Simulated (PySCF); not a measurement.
Members of one series of related molecules.

All values: PBE0/pcSseg-1 (PySCF) at GFN2-xTB geometries, gas phase, one conformer each.

Question: Rank by HOMO energy, lowest first.
A. `C1C[Si@H](C[C@@H]1OCC)S`
B. `CCO[C@@H]1CC[Si@H](O)C1`
C. `CCS[C@@H]1CC[Si@@H](O)C1`
D. `CCO[C@@H]1C=C[Si@H](O)C1`
E. `CCO[C@@H]1CC[Si@H](O)[SiH2]1`
F. `CCO[Si@@H]1CC[Si@@H](O)C1`

Answer: F (-7.62 eV), B (-7.41 eV), D (-7.27 eV), A (-6.97 eV), E (-6.71 eV), C (-6.28 eV).

Question: Rank by HOMO–LUMO gap, lowest first.
A. `[C@H]1(OCC)C[Si@H](S)CC1`
B. `CCO[C@@H]1CC[Si@H](O)C1`
C. `CCS[C@@H]1CC[Si@@H](O)C1`
D. `C1[Si@@H](CC[C@@H]1OC[SiH3])O`
E. `OCCO[C@@H]1CC[Si@@H](O)C1`
F. `CCO[C@@H]1CC[Si@H](O)[SiH2]1`

Answer: F (6.48 eV), C (7.02 eV), A (7.93 eV), D (8.13 eV), E (8.29 eV), B (8.43 eV).

Question: Rank by dipole moment, lowest first.
A. `[CH3:1][SiH2:2][O:3][C@@H:4]1[CH2:5][CH2:6][Si@H:7]([OH:8])[CH2:9]1` with C1–Si2–O3–C4 177°, Si2–O3–C4–C5 -86°, C6–Si7–O8–H -57°, O3–C4–C5–C6 -62°, C4–C5–C6–Si7 -27°, C5–C6–Si7–O8 116°, C6–Si7–C9–C4 29°
B. `[CH3:1][CH2:2][O:3][C@@H:4]1[CH:5]=[CH:6][Si@H:7]([OH:8])[CH2:9]1` with C1–C2–O3–C4 175°, C2–O3–C4–C5 -167°, C6–Si7–O8–H -51°, O3–C4–C5–C6 -143°, C5–C6–Si7–O8 131°, C6–Si7–C9–C4 -19°, O3–C4–C9–Si7 145°
C. `[CH3:1][CH2:2][O:3][C@@H:4]1[CH2:5][CH2:6][Si@@H:7]([SH:8])[CH2:9]1` with C1–C2–O3–C4 -171°, C2–O3–C4–C5 -71°, C6–Si7–S8–H -62°, O3–C4–C5–C6 -58°, C4–C5–C6–Si7 -26°, C5–C6–Si7–S8 -118°, C6–Si7–C9–C4 32°
D. `[O:1]=[CH:2][CH2:3][O:4][C@@H:5]1[CH2:6][CH2:7][Si@H:8]([OH:9])[CH2:10]1` with O1–C2–C3–O4 -165°, C2–C3–O4–C5 73°, C3–O4–C5–C6 -159°, C7–Si8–O9–H -49°, O4–C5–C6–C7 -66°, C5–C6–C7–Si8 -33°, C6–C7–Si8–O9 125°, C7–Si8–C10–C5 22°
E. `[OH:1][CH2:2][CH2:3][O:4][C@@H:5]1[CH2:6][CH2:7][Si@@H:8]([OH:9])[CH2:10]1` with H–O1–C2–C3 50°, O1–C2–C3–O4 -61°, C2–C3–O4–C5 175°, C3–O4–C5–C6 -168°, C7–Si8–O9–H 53°, O4–C5–C6–C7 -172°, C5–C6–C7–Si8 38°, C6–C7–Si8–O9 -136°
F. `[CH3:1][CH2:2][S:3][C@@H:4]1[CH2:5][CH2:6][Si@@H:7]([OH:8])[CH2:9]1` with C1–C2–S3–C4 -72°, C2–S3–C4–C5 -139°, C6–Si7–O8–H 51°, S3–C4–C5–C6 -70°, C4–C5–C6–Si7 -34°, C5–C6–Si7–O8 -111°, C6–Si7–C9–C4 17°

Answer: B (1.24 D), D (1.40 D), E (1.80 D), A (2.03 D), F (2.90 D), C (3.08 D).

All values together:

```
                       SMILES                 change      formula  μ (D)  HOMO (eV)  LUMO (eV)  lowest IAO charge (e)  highest IAO charge (e)  lowest Hirshfeld charge (e)  highest Hirshfeld charge (e)
      CCO[C@@H]1CC[Si@H](O)C1                 parent    C6H14O2Si   2.32      -7.41       1.02             -0.785 (O)             +1.129 (Si)                   -0.314 (O)                   +0.415 (Si)
    O[Si@@H]1CC[C@H](OCCCl)C1  H on C replaced by Cl  C6H13ClO2Si   4.38      -7.52       0.68             -0.785 (O)             +1.135 (Si)                   -0.316 (O)                   +0.411 (Si)
    O=CCO[C@@H]1CC[Si@H](O)C1    CH2 replaced by C=O    C6H12O3Si   1.40      -7.40      -1.04             -0.782 (O)             +1.132 (Si)                   -0.310 (O)                   +0.420 (Si)
 O[Si@@H]1CC[C@H](OC[SiH3])C1       C replaced by Si   C5H14O2Si2   2.86      -7.56       0.57             -0.783 (O)             +1.133 (Si)                   -0.313 (O)                   +0.415 (Si)
     CCO[C@@H]1C=C[Si@H](O)C1   C-C bond made double    C6H12O2Si   1.24      -7.27      -0.32             -0.779 (O)             +1.129 (Si)                   -0.309 (O)                   +0.414 (Si)
     CCO[C@@H]1CC[Si@@H](S)C1        O replaced by S    C6H14OSSi   3.08      -6.97       0.96             -0.551 (C)             +0.832 (Si)                   -0.171 (C)                   +0.329 (Si)
    CCO[Si@@H]1CC[Si@@H](O)C1       C replaced by Si   C5H14O2Si2   0.40      -7.62       0.72             -0.890 (C)             +1.147 (Si)                   -0.310 (O)                   +0.418 (Si)
 CCO[C@@H]1CC[Si@H](O)[SiH2]1       C replaced by Si   C5H14O2Si2   2.24      -6.71      -0.22             -0.782 (O)             +0.882 (Si)                   -0.310 (O)                   +0.336 (Si)
     CCS[C@@H]1CC[Si@@H](O)C1        O replaced by S    C6H14OSSi   2.90      -6.28       0.74             -0.780 (O)             +1.125 (Si)                   -0.311 (O)                   +0.415 (Si)
CCO[C@@H]1C[Si@@H](O)C[SiH2]1       C replaced by Si   C5H14O2Si2   2.32      -7.32       0.81             -0.850 (C)             +1.143 (Si)                   -0.313 (O)                   +0.410 (Si)
 C[SiH2]O[C@@H]1CC[Si@H](O)C1       C replaced by Si   C5H14O2Si2   2.03      -7.60       0.66             -0.784 (O)             +1.131 (Si)                   -0.314 (O)                   +0.416 (Si)
    OCCO[C@@H]1CC[Si@@H](O)C1  H on C replaced by OH    C6H14O3Si   1.80      -7.51       0.79             -0.780 (O)             +1.136 (Si)                   -0.309 (O)                   +0.430 (Si)
```

Conformers: `[CH3:1][CH2:2][O:3][C@@H:4]1[CH2:5][CH2:6][Si@H:7]([OH:8])[CH2:9]1` with C1–C2–O3–C4 174°, C2–O3–C4–C5 -164°, C6–Si7–O8–H -51°, O3–C4–C5–C6 -66°, C4–C5–C6–Si7 -28°, C5–C6–Si7–O8 117°, C6–Si7–C9–C4 28°; `[OH:1][Si@@H:2]1[CH2:3][CH2:4][C@H:5]([O:6][CH2:7][CH2:8][Cl:9])[CH2:10]1` with H–O1–Si2–C3 50°, C4–C5–O6–C7 66°, C5–O6–C7–C8 175°, O6–C7–C8–Cl9 64°, O1–Si2–C3–C4 -119°, Si2–C3–C4–C5 28°, C3–C4–C5–O6 59°, C4–C5–C10–Si2 50°; `[O:1]=[CH:2][CH2:3][O:4][C@@H:5]1[CH2:6][CH2:7][Si@H:8]([OH:9])[CH2:10]1` with O1–C2–C3–O4 -165°, C2–C3–O4–C5 73°, C3–O4–C5–C6 -159°, C7–Si8–O9–H -49°, O4–C5–C6–C7 -66°, C5–C6–C7–Si8 -33°, C6–C7–Si8–O9 125°, C7–Si8–C10–C5 22°; `[OH:1][Si@@H:2]1[CH2:3][CH2:4][C@H:5]([O:6][CH2:7][SiH3:8])[CH2:9]1` with H–O1–Si2–C3 62°, C4–C5–O6–C7 75°, C5–O6–C7–Si8 178°, O1–Si2–C3–C4 -118°, Si2–C3–C4–C5 29°, C3–C4–C5–O6 60°, C4–C5–C9–Si2 50°; `[CH3:1][CH2:2][O:3][C@@H:4]1[CH:5]=[CH:6][Si@H:7]([OH:8])[CH2:9]1` with C1–C2–O3–C4 175°, C2–O3–C4–C5 -167°, C6–Si7–O8–H -51°, O3–C4–C5–C6 -143°, C5–C6–Si7–O8 131°, C6–Si7–C9–C4 -19°, O3–C4–C9–Si7 145°; `[CH3:1][CH2:2][O:3][C@@H:4]1[CH2:5][CH2:6][Si@@H:7]([SH:8])[CH2:9]1` with C1–C2–O3–C4 -171°, C2–O3–C4–C5 -71°, C6–Si7–S8–H -62°, O3–C4–C5–C6 -58°, C4–C5–C6–Si7 -26°, C5–C6–Si7–S8 -118°, C6–Si7–C9–C4 32°; `[CH3:1][CH2:2][O:3][Si@@H:4]1[CH2:5][CH2:6][Si@@H:7]([OH:8])[CH2:9]1` with C1–C2–O3–Si4 -174°, C2–O3–Si4–C5 179°, C6–Si7–O8–H -62°, O3–Si4–C5–C6 -154°, Si4–C5–C6–Si7 42°, C5–C6–Si7–O8 -146°, C6–Si7–C9–Si4 8°; `[CH3:1][CH2:2][O:3][C@@H:4]1[CH2:5][CH2:6][Si@H:7]([OH:8])[SiH2:9]1` with C1–C2–O3–C4 80°, C2–O3–C4–C5 -145°, C6–Si7–O8–H -55°, O3–C4–C5–C6 -60°, C4–C5–C6–Si7 -48°, C5–C6–Si7–O8 142°, C6–Si7–Si9–C4 6°; `[CH3:1][CH2:2][S:3][C@@H:4]1[CH2:5][CH2:6][Si@@H:7]([OH:8])[CH2:9]1` with C1–C2–S3–C4 -72°, C2–S3–C4–C5 -139°, C6–Si7–O8–H 51°, S3–C4–C5–C6 -70°, C4–C5–C6–Si7 -34°, C5–C6–Si7–O8 -111°, C6–Si7–C9–C4 17°; `[CH3:1][CH2:2][O:3][C@@H:4]1[CH2:5][Si@@H:6]([OH:7])[CH2:8][SiH2:9]1` with C1–C2–O3–C4 -177°, C2–O3–C4–C5 -75°, C5–Si6–O7–H -61°, O3–C4–C5–Si6 -59°, C4–C5–Si6–O7 -149°, C5–Si6–C8–Si9 9°, Si6–C8–Si9–C4 15°; `[CH3:1][SiH2:2][O:3][C@@H:4]1[CH2:5][CH2:6][Si@H:7]([OH:8])[CH2:9]1` with C1–Si2–O3–C4 177°, Si2–O3–C4–C5 -86°, C6–Si7–O8–H -57°, O3–C4–C5–C6 -62°, C4–C5–C6–Si7 -27°, C5–C6–Si7–O8 116°, C6–Si7–C9–C4 29°; `[OH:1][CH2:2][CH2:3][O:4][C@@H:5]1[CH2:6][CH2:7][Si@@H:8]([OH:9])[CH2:10]1` with H–O1–C2–C3 50°, O1–C2–C3–O4 -61°, C2–C3–O4–C5 175°, C3–O4–C5–C6 -168°, C7–Si8–O9–H 53°, O4–C5–C6–C7 -172°, C5–C6–C7–Si8 38°, C6–C7–Si8–O9 -136°.

Q: Give the shifts from the parent, `CCO[C@@H]1CC[Si@H](O)C1`.

A: 
```
                       SMILES  change in μ (D)  change in HOMO (eV)  change in LUMO (eV)
    O[Si@@H]1CC[C@H](OCCCl)C1            +2.06                -0.11                -0.34
    O=CCO[C@@H]1CC[Si@H](O)C1            -0.92                +0.01                -2.06
 O[Si@@H]1CC[C@H](OC[SiH3])C1            +0.54                -0.15                -0.45
     CCO[C@@H]1C=C[Si@H](O)C1            -1.08                +0.14                -1.34
     CCO[C@@H]1CC[Si@@H](S)C1            +0.76                +0.44                -0.06
    CCO[Si@@H]1CC[Si@@H](O)C1            -1.92                -0.21                -0.30
 CCO[C@@H]1CC[Si@H](O)[SiH2]1            -0.08                +0.70                -1.24
     CCS[C@@H]1CC[Si@@H](O)C1            +0.58                +1.13                -0.28
CCO[C@@H]1C[Si@@H](O)C[SiH2]1             0.00                +0.09                -0.21
 C[SiH2]O[C@@H]1CC[Si@H](O)C1            -0.29                -0.19                -0.36
    OCCO[C@@H]1CC[Si@@H](O)C1            -0.52                -0.10                -0.23
```

Time and hardware: 12 timed runs behind this (PBE0/pcSseg-1 NMR shielding; inputs of 21 to 24 atoms) needed 1.7 to 2.5 min of wall time each (median 1.9 min), on one thread of Arm Neoverse N1. The hosts were shared with other jobs.
